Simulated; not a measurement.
Born–Oppenheimer molecular dynamics of CH9BOSSi2 (15 atoms, charge 0, multiplicity 1). It starts from a relaxed structure.

Method: RKS PBE-D4/STO-3G.

```yaml
ensemble: NVT, Langevin thermostat
time_step: 0.5 fs
steps_asked: 480
set_temperature: 500 K
friction: 0.001 /fs
seed: 338932
```

First frame:

```xyz
15
Properties=species:S:1:pos:R:3
C 0.036 0.123 1.827
B 1.120 -0.467 0.908
Si 0.480 -1.007 -0.860
S -1.035 -2.532 -0.884
Si -0.590 0.925 -1.467
O -0.828 1.957 -0.044
H -0.354 1.025 1.182
H 0.347 0.482 2.822
H -0.875 -0.498 1.929
H 2.271 -0.316 1.129
H 1.509 -1.304 -1.860
H -0.279 -3.419 -0.165
H 0.123 1.716 -2.470
H -1.948 0.690 -1.946
H 0.001 2.573 -0.072
```

Question: What does the run give?

Answer: The run went to its last step.

```
steps done                                               : 480
time covered                                             : 240 fs
mean temperature over the second half                    : 313 K
spread of the potential energy over the second half      : 6.3 meV per atom
mean potential energy of the second half above the start : 36.2 meV per atom
```

The mean temperature of the second half is 37 % below the set value. A run of 0.24 ps of so small a system gives no equilibrium averages. Limits of this set-up: minimal basis.

Question: What happens to the structure?

Answer: The same pairs are bonded in the first frame and the last. Pairs count as bonded within 1.25 times the sum of covalent radii (0.12 Å more for H–H). This is one draw of velocities; another would differ in detail.

Question: How do temperature and energy run in time?

Answer: 
```csv
time (fs),T (K),potential energy less start (eV)
0.0,467,0.000
20.0,302,0.377
40.0,288,0.369
60.0,243,0.436
80.0,231,0.512
100.0,279,0.478
120.0,306,0.462
140.0,362,0.396
160.0,258,0.605
180.0,330,0.511
200.0,288,0.637
220.0,392,0.484
240.0,277,0.746
```

The run took 18 min on 1 thread of Intel(R) Xeon(R) Platinum 8488C (Sapphire Rapids), on a shared host, peak memory 0.11 GiB.
